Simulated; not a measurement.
The numbers below are computed, except where a source is named.
Valence configurations of Md III (all share [Rn]). Level of theory: scalar-relativistic Kohn-Sham, r2SCAN, spin-polarised, spherical densities, finite nucleus; open shells are filled with parallel spins first (spin-orbit coupling, left out, can overturn this in heavy ions); meta-GGA in the generalised Kohn-Sham scheme; Fermi nuclear charge, rms radius 5.89 fm (estimated from 0.836 A^(1/3) + 0.57 fm) (a radial shooting solver on a logarithmic mesh with Libxc functionals). Energies are relative to 5f13; eigenvalues in eV for spin up.

valence,E (eV),moment (Bohr magnetons),e(5f),e(6d),e(7p),e(7s)
5f13,0.000,1,-20.686,-,-,-
5f12.5 7s0.5,2.744,2,-24.152,-,-,-16.829
5f11.5 6d1 7s0.5,12.590,4,-29.537,-16.293,-,-18.222
5f12.5 7p0.5,5.673,2,-25.024,-,-11.379,-
5f11 6d2,19.148,5,-31.288,-16.629,-,-
5f12 7s1,6.183,3,-27.687,-,-,-18.311
5f10 6d2 7s1,31.345,7,-38.652,-19.691,-,-20.627
5f12 6d1,8.471,3,-25.984,-14.712,-,-
5f10 6d1 7s2,32.897,5,-40.812,-20.497,-,-20.860
5f10.5 6d2 7s0.5,24.781,6,-34.933,-18.162,-,-19.354

NIST lists [Rn] 5f13 as the ground configuration; this level of theory agrees among the configurations tried. The energies are those of spherical high-spin densities, not of single terms.

Cost: 10 timed runs behind this needed 0.29 to 0.32 s of wall time each (median 0.31 s), on one thread (processor not recorded).
